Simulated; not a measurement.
Results of a calculation; reference values are marked as such.
Tb12+, configuration [Kr] 4d10 4f5 5s2. Level of theory: Dirac Kohn-Sham, PBE, spin-unpolarised, spherical densities, finite nucleus; open shells fill j = l - 1/2 first; Fermi nuclear charge, rms radius 5.06 fm (a radial shooting solver on a logarithmic mesh with Libxc functionals).

Spin-orbit splittings of the eigenvalues, e(l+1/2) - e(l-1/2), with zeta = 2 splitting/(2l+1) and mean radii in bohr:

| shell | occ. | splitting (eV) | zeta (eV) | <r> j=l-1/2 | <r> j=l+1/2 |
|---|---|---|---|---|---|
| 2p | 6 | 746.6 | 497.7 | 0.07589 | 0.08284 |
| 3p | 6 | 154.2 | 102.8 | 0.2285 | 0.2417 |
| 3d | 10 | 33.63 | 13.45 | 0.2140 | 0.2181 |
| 4p | 6 | 35.45 | 23.63 | 0.5452 | 0.5731 |
| 4d | 10 | 6.627 | 2.651 | 0.5972 | 0.6064 |
| 4f | 5 | 1.148 | 0.3280 | 0.6672 | 0.6717 |

Timing: the calculation behind this took 0.14 s (wall time) on one thread (processor not recorded).
